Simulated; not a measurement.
Results of a calculation; reference values are marked as such.
Exchange energies: the exact (Fock) value of the Kohn-Sham orbitals and density-functional approximations, in hartree. Species: B4+ 1s1; In21+ [Ar] 3d10. Code: a radial shooting solver on a logarithmic mesh with Libxc functionals. Model: non-relativistic Kohn-Sham, PBE, spin-polarised, spherical densities, point nucleus. Every spin shell is full or empty, so the densities are truly spherical. Functionals are evaluated on that one density, not self-consistently.

exact: B4+ -1.55628; In21+ -134.995
LDA: B4+ -1.3355; In21+ -127.46
B88: B4+ -1.5439; In21+ -134.76
PW86: B4+ -1.5522; In21+ -134.48
EV93: B4+ -1.6156; In21+ -134.72
APBE: B4+ -1.5490; In21+ -135.13
revTPSS: B4+ -1.5568; In21+ -133.56
r2SCAN: B4+ -1.5570; In21+ -134.75
TASK: B4+ -1.5570; In21+ -132.19
MVS: B4+ -1.5570; In21+ -134.92

Run times: of two timed runs behind this, the shorter took 0.06 s of wall time and the longer 0.15 s, on one thread (processor not recorded).
